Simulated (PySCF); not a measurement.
All values below come from PBE-D3(BJ)/def2-TZVP // PBE-D3(BJ)/def2-SVP (PySCF).

```python
import json, numpy as np
from pyscf import gto, dft
from fastk import lowrank_exchange
atoms = """
Ga     0.004175    -0.015703    -0.005046
F     -1.254030    -0.960815     0.825062
F     -0.153751     0.149786    -1.769432
F      1.656857    -0.143215     0.641291
C      0.479662     2.822939    -0.019740
N     -0.494851     1.896323     0.602114
C     -0.407425     1.924317     2.080839
C     -1.874978     2.160029     0.132263
H      0.264158     3.874338     0.268836
H      0.421981     2.711728    -1.118683
H      1.496852     2.540105     0.309962
H     -1.103549     1.168862     2.490807
H     -0.665066     2.932003     2.472456
H      0.622397     1.653151     2.379694
H     -2.205228     3.178743     0.429470
H     -1.899164     2.059871    -0.968995
H     -2.548972     1.400039     0.569886
"""
def scf(charge, spin, dm0=None):
    mol = gto.M(atom=atoms, basis='def2-tzvp', ecp={}, charge=charge, spin=spin, verbose=4, max_memory=10080)
    mf = dft.KS(mol, xc='pbe').density_fit(auxbasis="def2-universal-jkfit")
    mf.disp = 'd3bj'
    mf.grids.level = 3
    mf.conv_tol = 1e-8
    mf.max_cycle = 60
    mf.kernel(dm0)
    if not mf.converged:
        mf = mf.newton().run(mf.mo_coeff, mf.mo_occ).undo_soscf()
    return mf
mf = scf(0, 0)
lowrank_exchange(mf)  # same exchange matrices as the stock routine, built faster for response steps
e, occ = np.ravel(mf.mo_energy), np.ravel(mf.mo_occ)
ev = 27.211386245988
occupied, empty = np.sort(e[occ > 0]) * ev, np.sort(e[occ == 0]) * ev
print("highest occupied levels (eV):", np.round(occupied[-6:], 3))
print("lowest empty levels (eV):", np.round(empty[:6], 3))
res = dict(converged=bool(mf.converged), energy=mf.e_tot, dispersion=float(mf.get_dispersion()) if mf.do_disp() else 0.0, nlc=bool(mf.do_nlc()), nao=mf.mol.nao, cycles=mf.cycles,
           occupied=occupied[-8:].tolist(), empty=empty[:8].tolist(), dipole=mf.dip_moment().tolist(), s2=float(mf.spin_square()[0]),
           mulliken=mf.mulliken_pop(verbose=3)[1].tolist(), meta_lowdin=mf.mulliken_meta(verbose=3)[1].tolist())
mf.grids = dft.gen_grid.Grids(mf.mol).set(level=1).build()  # coarser grid for the response steps
for singlet, n in ((True, 6), (False, 3)):
    td = mf.TDA(); td.singlet = singlet; td.nstates = n; td.conv_tol = 1e-4; td.kernel(); td.analyze(verbose=3)
    res["singlets" if singlet else "triplets"] = dict(e=(td.e * ev).tolist(), converged=np.ravel(td.converged).tolist(), f=td.oscillator_strength().tolist() if singlet else None)
dm = mf.make_rdm1()
res["vertical"] = []
for charge, spin in [(1, 1)]:
    ion = scf(charge, spin, np.array([dm / 2, dm / 2]) if dm.ndim == 2 else dm.sum(0))
    res["vertical"].append(dict(charge=charge, spin=spin, energy=ion.e_tot, converged=bool(ion.converged), s2=float(ion.spin_square()[0]), homo=float(np.ravel(ion.mo_energy)[np.ravel(ion.mo_occ) > 0].max() * ev)))
json.dump(res, open("result.json", "w"))
```

Output (fastk is a local helper that only speeds up exchange builds; the second block of atomic charges is the meta-Löwdin one):

```
nuclear repulsion = 772.698316925448
number of shells = 129
number of NR pGTOs = 494
number of NR cGTOs = 319
basis = def2-tzvp
ecp = {}

******** <class 'pyscf.df.df_jk.DFRKS'> ********
method = DFRKS
initial guess = minao
damping factor = 0
level_shift factor = 0
DIIS = <class 'pyscf.scf.diis.CDIIS'>
diis_start_cycle = 1
diis_space = 8
diis_damp = 0
SCF conv_tol = 1e-08
SCF conv_tol_grad = None
SCF max_cycles = 60
direct_scf = False
XC library pyscf.dft.libxc version 7.1.2
    S. Lehtola, C. Steigemann, M. J. T. Oliveira, and M. A. L. Marques,  SoftwareX 7, 1–5 (2018)
XC functionals = pbe
    J. P. Perdew, K. Burke, and M. Ernzerhof,  Phys. Rev. Lett. 77, 3865 (1996)
    J. P. Perdew, K. Burke, and M. Ernzerhof,  Phys. Rev. Lett. 78, 1396 (1997)
    J. P. Perdew, K. Burke, and M. Ernzerhof,  Phys. Rev. Lett. 77, 3865 (1996)
    J. P. Perdew, K. Burke, and M. Ernzerhof,  Phys. Rev. Lett. 78, 1396 (1997)
radial grids:
    Treutler-Ahlrichs [JCP 102, 346 (1995); DOI:10.1063/1.469408] (M4) radial grids

becke partition: Becke, JCP 88, 2547 (1988); DOI:10.1063/1.454033
grids dens level: 3
symmetrized grids: False
small_rho_cutoff = 0
Initial guess from minao.
tot grids = 208224
Calc dispersion correction with DFTD3.
Parameters: xc=pbe, version=d3bj, atm=False
init E= -2398.03524091655
  HOMO = -0.310034814762687  LUMO = -0.0945538143892151  gap/eV = 5.86354
cycle= 1 E= -2398.11493071362  delta_E= -0.0797  |g|= 1.54  |ddm|=  3.1
  HOMO = -0.119329487726195  LUMO = -0.01064124856716  gap/eV = 2.95756
cycle= 2 E= -2396.5340866057  delta_E= 1.58  |g|= 3.62  |ddm|= 3.24
  HOMO = -0.264101174583552  LUMO = -0.0454277259666813  gap/eV = 5.95041
cycle= 3 E= -2398.40945638898  delta_E= -1.88  |g|= 0.405  |ddm|= 2.59
  HOMO = -0.288857404450179  LUMO = -0.0472992820415731  gap/eV = 6.57313
cycle= 4 E= -2398.43291464541  delta_E= -0.0235  |g|= 0.156  |ddm|= 0.345
  HOMO = -0.279428827755992  LUMO = -0.0475968417795287  gap/eV = 6.30847
cycle= 5 E= -2398.43610779595  delta_E= -0.00319  |g|= 0.0684  |ddm|= 0.11
  HOMO = -0.283721636329491  LUMO = -0.0479508621435401  gap/eV = 6.41565
cycle= 6 E= -2398.43699209156  delta_E= -0.000884  |g|= 0.0141  |ddm|= 0.0402
  HOMO = -0.282782028741218  LUMO = -0.0473358443577469  gap/eV = 6.40682
cycle= 7 E= -2398.43702777104  delta_E= -3.57e-05  |g|= 0.00387  |ddm|= 0.0102
  HOMO = -0.282804501288639  LUMO = -0.0475056324319709  gap/eV = 6.40281
cycle= 8 E= -2398.43703077879  delta_E= -3.01e-06  |g|= 0.000617  |ddm|= 0.00326
  HOMO = -0.282817798974099  LUMO = -0.0475074862410695  gap/eV = 6.40312
cycle= 9 E= -2398.43703086566  delta_E= -8.69e-08  |g|= 0.000122  |ddm|= 0.000548
  HOMO = -0.282811675763449  LUMO = -0.0475021461582826  gap/eV = 6.40310
cycle= 10 E= -2398.43703086683  delta_E= -1.17e-09  |g|= 7.61e-05  |ddm|= 0.000111
  HOMO = -0.282825033587228  LUMO = -0.0475090946057448  gap/eV = 6.40327
Extra cycle  E= -2398.43703086465  delta_E= 2.19e-09  |g|= 0.000129  |ddm|= 0.000148
converged SCF energy = -2398.43703086465
highest occupied levels (eV): [-8.385 -8.385 -8.312 -8.312 -8.178 -7.696]
lowest empty levels (eV): [-1.293 -0.066  0.7    0.874  0.874  1.171]
Calc dispersion correction with DFTD3.
Parameters: xc=pbe, version=d3bj, atm=False
Dipole moment(X, Y, Z, Debye): -1.49401,  5.72488,  1.81784
 ** Mulliken atomic charges  **
charge of    0Ga =      0.74305
charge of    1F =     -0.37584
charge of    2F =     -0.37583
charge of    3F =     -0.37581
charge of    4C =     -0.33477
charge of    5N =      0.01191
charge of    6C =     -0.33469
charge of    7C =     -0.33471
charge of    8H =      0.12406
charge of    9H =      0.16748
charge of   10H =      0.16734
charge of   11H =      0.16731
charge of   12H =      0.12412
charge of   13H =      0.16748
charge of   14H =      0.12408
charge of   15H =      0.16733
charge of   16H =      0.16747
 ** Mulliken atomic charges  **
charge of    0Ga =      1.12742
charge of    1F =     -0.50315
charge of    2F =     -0.50313
charge of    3F =     -0.50313
charge of    4C =     -0.25370
charge of    5N =     -0.06669
charge of    6C =     -0.25371
charge of    7C =     -0.25370
charge of    8H =      0.11450
charge of    9H =      0.14441
charge of   10H =      0.14436
charge of   11H =      0.14437
charge of   12H =      0.11450
charge of   13H =      0.14441
charge of   14H =      0.11449
charge of   15H =      0.14435
charge of   16H =      0.14441
tot grids = 66224

******** <class 'pyscf.tdscf.rks.TDA'> for <class 'pyscf.df.df_jk.DFRKS'> ********
nstates = 6 singlet
deg_eia_thresh = 1.000e-03
wfnsym = None
conv_tol = 0.0001
eigh lindep = 1e-12
eigh level_shift = 0
eigh max_cycle = 100

Excitation energies (eV)
[6.68766048 6.98809311 7.1575867  7.15776961 7.278311   7.2783977 ]

** Singlet excitation energies and oscillator strengths **
Excited State   1:      6.68766 eV    185.39 nm  f=0.0463
Excited State   2:      6.98809 eV    177.42 nm  f=0.0000
Excited State   3:      7.15759 eV    173.22 nm  f=0.0016
Excited State   4:      7.15777 eV    173.22 nm  f=0.0016
Excited State   5:      7.27831 eV    170.35 nm  f=0.0402
Excited State   6:      7.27840 eV    170.35 nm  f=0.0402

******** <class 'pyscf.tdscf.rks.TDA'> for <class 'pyscf.df.df_jk.DFRKS'> ********
nstates = 3 triplet
deg_eia_thresh = 1.000e-03
wfnsym = None
conv_tol = 0.0001
eigh lindep = 1e-12
eigh level_shift = 0
eigh max_cycle = 100

Excitation energies (eV)
[6.24543813 6.73681332 6.84354493]

** Triplet excitation energies and oscillator strengths **
Excited State   1:      6.24544 eV    198.52 nm  f=0.0000
Excited State   2:      6.73681 eV    184.04 nm  f=0.0000
Excited State   3:      6.84354 eV    181.17 nm  f=0.0000

nuclear repulsion = 772.698316925448
number of shells = 129
number of NR pGTOs = 494
number of NR cGTOs = 319
basis = def2-tzvp
ecp = {}

******** <class 'pyscf.df.df_jk.DFUKS'> ********
method = DFUKS
initial guess = minao
damping factor = 0
level_shift factor = 0
DIIS = <class 'pyscf.scf.diis.CDIIS'>
diis_start_cycle = 1
diis_space = 8
diis_damp = 0
SCF conv_tol = 1e-08
SCF conv_tol_grad = None
SCF max_cycles = 60
direct_scf = False
number electrons alpha = 46  beta = 45
XC library pyscf.dft.libxc version 7.1.2
    S. Lehtola, C. Steigemann, M. J. T. Oliveira, and M. A. L. Marques,  SoftwareX 7, 1–5 (2018)
XC functionals = pbe
    J. P. Perdew, K. Burke, and M. Ernzerhof,  Phys. Rev. Lett. 77, 3865 (1996)
    J. P. Perdew, K. Burke, and M. Ernzerhof,  Phys. Rev. Lett. 78, 1396 (1997)
    J. P. Perdew, K. Burke, and M. Ernzerhof,  Phys. Rev. Lett. 77, 3865 (1996)
    J. P. Perdew, K. Burke, and M. Ernzerhof,  Phys. Rev. Lett. 78, 1396 (1997)
radial grids:
    Treutler-Ahlrichs [JCP 102, 346 (1995); DOI:10.1063/1.469408] (M4) radial grids

becke partition: Becke, JCP 88, 2547 (1988); DOI:10.1063/1.454033
grids dens level: 3
symmetrized grids: False
small_rho_cutoff = 0
tot grids = 208224
Calc dispersion correction with DFTD3.
Parameters: xc=pbe, version=d3bj, atm=False
init E= -2398.43703086465
  alpha nocc = 46  HOMO = -0.282801171112559  LUMO = -0.0474991023661857
  beta  nocc = 45  HOMO = -0.300541770098926  LUMO = -0.28280117111256

WARN: HOMO -0.282801171112559 >= LUMO -0.28280117111256

cycle= 1 E= -2398.00399663099  delta_E= 0.433  |g|= 0.303  |ddm|= 0.549
  alpha nocc = 46  HOMO = -0.529256457749366  LUMO = -0.290000462628157
  beta  nocc = 45  HOMO = -0.53233527360472  LUMO = -0.526961136957943
  HOMO = -0.529256457749  LUMO = -0.526961136958  gap/eV = 0.06246
cycle= 2 E= -2397.69243861884  delta_E= 0.312  |g|= 0.859  |ddm|= 0.974
  alpha nocc = 46  HOMO = -0.526557800575779  LUMO = -0.268259080619416
  beta  nocc = 45  HOMO = -0.542936309704153  LUMO = -0.505062924881247
  HOMO = -0.526557800576  LUMO = -0.505062924881  gap/eV = 0.58491
cycle= 3 E= -2398.0017796054  delta_E= -0.309  |g|= 0.354  |ddm|= 0.804
  alpha nocc = 46  HOMO = -0.509374709783621  LUMO = -0.246766741691971
  beta  nocc = 45  HOMO = -0.500395034669782  LUMO = -0.495932186553645
  HOMO = -0.50039503467  LUMO = -0.495932186554  gap/eV = 0.12144
cycle= 4 E= -2398.04961810777  delta_E= -0.0478  |g|= 0.0531  |ddm|= 0.286
  alpha nocc = 46  HOMO = -0.501311146418187  LUMO = -0.238133621838443
  beta  nocc = 45  HOMO = -0.496329272675296  LUMO = -0.488534309465632
  HOMO = -0.496329272675  LUMO = -0.488534309466  gap/eV = 0.21211
cycle= 5 E= -2398.05029822951  delta_E= -0.00068  |g|= 0.0375  |ddm|= 0.071
  alpha nocc = 46  HOMO = -0.499523983719708  LUMO = -0.239166143136558
  beta  nocc = 45  HOMO = -0.495795816424976  LUMO = -0.488415661053383
  HOMO = -0.495795816425  LUMO = -0.488415661053  gap/eV = 0.20082
cycle= 6 E= -2398.05079614672  delta_E= -0.000498  |g|= 0.0101  |ddm|= 0.0256
  alpha nocc = 46  HOMO = -0.499380526312752  LUMO = -0.239661434987113
  beta  nocc = 45  HOMO = -0.496159362426856  LUMO = -0.488531065991991
  HOMO = -0.496159362427  LUMO = -0.488531065992  gap/eV = 0.20758
cycle= 7 E= -2398.05078668759  delta_E= 9.46e-06  |g|= 0.00914  |ddm|= 0.0132
  alpha nocc = 46  HOMO = -0.499353109145222  LUMO = -0.239637105023633
  beta  nocc = 45  HOMO = -0.496183525870087  LUMO = -0.488507881909781
  HOMO = -0.49618352587  LUMO = -0.48850788191  gap/eV = 0.20886
cycle= 8 E= -2398.05066328433  delta_E= 0.000123  |g|= 0.0184  |ddm|= 0.0301
  alpha nocc = 46  HOMO = -0.499517429287202  LUMO = -0.239602056535148
  beta  nocc = 45  HOMO = -0.496388328153775  LUMO = -0.488500488724683
  HOMO = -0.496388328154  LUMO = -0.488500488725  gap/eV = 0.21464
cycle= 9 E= -2398.05082334922  delta_E= -0.00016  |g|= 0.00136  |ddm|= 0.0212
  alpha nocc = 46  HOMO = -0.499592710240047  LUMO = -0.239634697650317
  beta  nocc = 45  HOMO = -0.496455271179031  LUMO = -0.488546082342017
  HOMO = -0.496455271179  LUMO = -0.488546082342  gap/eV = 0.21522
cycle= 10 E= -2398.05081315566  delta_E= 1.02e-05  |g|= 0.00482  |ddm|= 0.00679
  alpha nocc = 46  HOMO = -0.499554861276347  LUMO = -0.23962445687382
  beta  nocc = 45  HOMO = -0.496448103005495  LUMO = -0.488539363958028
  HOMO = -0.496448103005  LUMO = -0.488539363958  gap/eV = 0.21521
cycle= 11 E= -2398.05082416075  delta_E= -1.1e-05  |g|= 0.000391  |ddm|= 0.00566
  alpha nocc = 46  HOMO = -0.499552967654673  LUMO = -0.239629943768229
  beta  nocc = 45  HOMO = -0.496444461195463  LUMO = -0.488509490059315
  HOMO = -0.496444461195  LUMO = -0.488509490059  gap/eV = 0.21592
cycle= 12 E= -2398.0508241971  delta_E= -3.64e-08  |g|= 0.000236  |ddm|= 0.000442
  alpha nocc = 46  HOMO = -0.499518940427058  LUMO = -0.239605801322483
  beta  nocc = 45  HOMO = -0.496411009912649  LUMO = -0.488499778466923
  HOMO = -0.496411009913  LUMO = -0.488499778467  gap/eV = 0.21528
cycle= 13 E= -2398.05082422595  delta_E= -2.88e-08  |g|= 9.09e-05  |ddm|= 0.000312
  alpha nocc = 46  HOMO = -0.499534117895111  LUMO = -0.239622102274417
  beta  nocc = 45  HOMO = -0.496425941862998  LUMO = -0.488512265760661
  HOMO = -0.496425941863  LUMO = -0.488512265761  gap/eV = 0.21534
cycle= 14 E= -2398.05082422863  delta_E= -2.68e-09  |g|= 5.65e-05  |ddm|= 9.71e-05
  alpha nocc = 46  HOMO = -0.499538171984534  LUMO = -0.239613901006138
  beta  nocc = 45  HOMO = -0.496429853868839  LUMO = -0.488499810646596
  HOMO = -0.496429853869  LUMO = -0.488499810647  gap/eV = 0.21579
Extra cycle  E= -2398.05082421303  delta_E= 1.56e-08  |g|= 0.000197  |ddm|= 0.000188
converged SCF energy = -2398.05082421303  <S^2> = 0.7523503  2S+1 = 2.0023489
```

Cost: roughly 12 core-minutes.
